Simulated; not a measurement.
Reactions of F3GeH3Sn, SMILES `[F][Sn]([F])([F])[GeH3]`.

Gas-phase electronic energies from the program, PBE0-D4/def2-TZVP geometries. CCSD(T)/CBS adds triple-zeta CCSD(T) − MP2 to the extrapolated MP2 energy (def2 sets, frozen cores). This one scheme is used for every species. Functionals use def2-TZVPP. Elements past krypton have def2 core potentials. For Br, Ge, Sn outer-core shells are correlated without core-valence functions, which leaves a few kJ/mol of doubt a bond. Scalar relativity is left out up to krypton. One conformer a species, not always the lowest.

| reaction | r2SCAN-D4 (kJ/mol) | MP2/CBS(def2) (kJ/mol) | HF/CBS(def2) (kJ/mol) | B2PLYP (kJ/mol) |
| --- | --- | --- | --- | --- |
| `[F][Sn]([F])([F])[GeH3]` + `CO[SiH](O)O` → `O[SiH](O)[O][GeH3]` + `[CH3][Sn]([F])([F])[F]` | -71 | -86 | -83 | -75 |
| `[F][Sn]([F])([F])[GeH3]` + `C=NC#N` → `N#[C][Sn]([F])([F])[F]` + `C=[N][GeH3]` | 67 | 38 | 31 | 50 |
| `[F][Sn]([F])([F])[GeH3]` + `[CH3][AlH2]` → `[AlH2][CH2][GeH3]` + `[F][SnH]([F])[F]` | 75 | 71 | 67 | 75 |
| `[F][Sn]([F])([F])[GeH3]` + `B[SiH2]CN` → `B[SiH2][CH2][GeH3]` + `[NH2][Sn]([F])([F])[F]` | -15 | -31 | -19 | -16 |
| `[F][Sn]([F])([F])[GeH3]` + `N[SiH]([SiH3])Cl` → `N[SiH](Cl)[GeH3]` + `[F][Sn]([F])([F])[SiH3]` | 3 | 2 | 6 | 4 |
| `[F][Sn]([F])([F])[GeH3]` + `[AlH2][CH2]CBr` → `[F][Sn]([F])([F])[Br]` + `[AlH2][CH2][CH2][GeH3]` | -34 | -42 | -48 | -32 |
| `[F][Sn]([F])([F])[GeH3]` + `C[O][AlH][F]` → `C[O][Sn]([F])([F])[GeH3]` + `[F][AlH][F]` | -15 | -27 | -11 | -17 |
| `[F][Sn]([F])([F])[GeH3]` + `CSS` → `CS[S][GeH3]` + `[F][SnH]([F])[F]` | 21 | 19 | 16 | 22 |
| `[F][Sn]([F])([F])[GeH3]` + `CC(=O)O` → `O=C(O)[CH2][GeH3]` + `[F][SnH]([F])[F]` | 83 | 80 | 78 | 83 |
| `[F][Sn]([F])([F])[GeH3]` + `NP(O)O` → `[NH2][Sn]([F])([F])[F]` + `O[P](O)[GeH3]` | 97 | 100 | 106 | 97 |

Question: Give the CCSD(T)/CBS values in the same order. (Estimate.)

Answer: Computed: -80, 38, 70, -26, 3, -41, -25, 20, 79, 95 kJ/mol.

Largest T1 diagnostic: 0.016, for `C=NC#N`.

Wall times of runs on species here (4 to 13 atoms): PBE0-D4/def2-TZVPP single point (28 runs), 1.1 to 6 s each on 2 to 4 threads, plus one NVIDIA H100 GPU for one of the runs; CCSD(T)/def2-TZVPP single point (28 runs), 6 s to 11 min each on 2 to 4 threads, plus one NVIDIA H100 GPU for 2 of the runs. They ran on various AMD EPYC, Arm Neoverse and Intel Xeon processors (where recorded). Some hosts and some GPUs were shared, so the times are rough. The program was a development build.
